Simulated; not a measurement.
Md+, 100 electrons, occupied as [Rn] 5f12 6d1.5 7s0.5 (fractional occupations, a model configuration). Method: scalar-relativistic Kohn-Sham, PBE, spin-polarised, spherical densities, finite nucleus; open shells are filled with parallel spins first (spin-orbit coupling, left out, can overturn this in heavy ions); Fermi nuclear charge, rms radius 5.89 fm (estimated from 0.836 A^(1/3) + 0.57 fm); computed with a radial shooting solver on a logarithmic mesh with Libxc functionals.

Normalised radial functions P(r) = r R(r), r in bohr:

r           5f up
0.001497   0.0000
0.002062   0.0000
0.002839   0.0000
0.003879   0.0000
0.005341   0.0000
0.007297   0.0001
0.01005    0.0003
0.01373    0.0008
0.01891    0.0024
0.02583    0.0068
0.03557    0.0188
0.04898    0.0485
0.06692    0.1115
0.09216    0.2303
0.1259     0.3958
0.1734     0.5448
0.2369     0.5202
0.3262     0.1802
0.4456    -0.3948
0.6137    -0.9153
0.8451    -1.0574
1.155     -0.8539
1.59      -0.5283
2.172     -0.2667
2.991     -0.1056
4.087     -0.0322
5.628     -0.0063
7.689     -0.0007
10.59     0.0000

5f up: eigenvalue -17.121 eV, 1 radial node at r = 0.363 bohr, <r> = 1.05 bohr, 90 % of the charge inside 1.67 bohr.

Timing: the run behind this took 0.4 s of wall time on one thread (processor not recorded).
